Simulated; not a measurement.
The iron ion Fe3+, 23 electrons, occupied as [Ar] 3d3 4f2 (not the ground configuration). Method: non-relativistic Kohn-Sham, SCAN, spin-unpolarised, spherical densities, point nucleus; meta-GGA in the generalised Kohn-Sham scheme; computed with a radial shooting solver on a logarithmic mesh with Libxc functionals.

X-ray form factor f0, the Fourier transform of the density (f0(0) = 23):

sin(theta)/lambda (1/angstrom),f0 (electrons)
0.05,22.301
0.1,20.870
0.15,19.556
0.2,18.433
0.25,17.297
0.3,16.088
0.4,13.642
0.5,11.483
0.6,9.783
0.8,7.647
1,6.523
1.25,5.575
1.5,4.709
2,3.176

The run behind this took 0.08 s on one thread (processor not recorded).
